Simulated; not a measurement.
Task: Ionisation of neutral neptunium, [Rn] 5f4 6d1 7s2, to [Rn] 5f4 6d1 7s1 as the strength of local exchange is varied. All-electron calculation, Dirac Kohn-Sham, Slater X-alpha exchange (alpha = 2/3 is LDA exchange), no correlation, spin-unpolarised, spherical densities, point nucleus; open shells fill j = l - 1/2 first. Program: a radial shooting solver on a logarithmic mesh with Libxc functionals.

alpha  E(Np) (hartree)  exchange (hartree)  IE (eV)  -e of the level emptied (eV)  <r> of it (bohr)
0.667      -28855.4195           -464.1133    6.083                 3.566 (7s1/2)             4.081
0.746      -28910.4433           -520.1005    6.486                 3.925 (7s1/2)             4.001
0.764      -28922.9954           -532.8869    6.581                 4.010 (7s1/2)             3.983
0.973      -29069.1480           -682.1614    7.734                 5.066 (7s1/2)             3.784
x          -28817.8703           -425.9665    5.818                 3.334 (7s1/2)             4.135

Which alpha was used in the last row?

Result: alpha = 0.613. NIST Atomic Spectra Database: 6.266 eV (measured). The Delta-SCF value meets it near alpha = 0.70. Spin polarisation and multiplet splitting are left out, so open shells lie too high by an amount that depends on their filling.

Beside tabulated values, note that spin-unpolarised runs miss the spin-polarisation part of the exchange energy of open shells.

Run times: 10 timed runs behind this took 0.23 to 0.26 s of wall time each (median 0.25 s), on one thread (processor not recorded).
